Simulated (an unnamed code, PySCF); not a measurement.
CH5SbTe2, SMILES [CH3][Sb]([TeH])[TeH].

Geometry: B3LYP-D3(BJ)/def2-SVP. The structure was generated by enumeration; whether it is a known compound was not checked. The def2 effective core potentials stand for the cores of Sb, Te; spin–orbit coupling is left out.

Vertical ionisation energy (IE) and electron affinity (EA) in eV. Rows of orbital energies are one-electron estimates. Where ΔSCF, EOM or ADC give a negative EA the extra electron is unbound and the value depends on the basis.

| level | IE | EA |
|---|---|---|
| −ε(HOMO), −ε(LUMO), PBE0/def2-TZVP (PySCF) | 6.17 | 1.95 |
| −ε(HOMO), −ε(LUMO), PBE/def2-TZVP (PySCF) | 5.19 | 2.59 |
| ΔSCF, PBE/def2-SVPD (unnamed code), final states of multiplicity 2 and 2 | ___ | ___ |

### Question
Some entries are withheld; supply them. (An estimate is asked for; the answer gives what the named calculation found.)

### Answer

- ΔSCF, PBE/def2-SVPD (unnamed code), final states of multiplicity 2 and 2, IE: 7.54
- ΔSCF, PBE/def2-SVPD (unnamed code), final states of multiplicity 2 and 2, EA: 0.60

### Question
What vertical singlet–triplet gap does ΔSCF give with PBE/def2-SVPD (unnamed code)? (Estimate from the structure and the level; the computed values follow.)

### Answer
2.59 eV (triplet above singlet where positive).
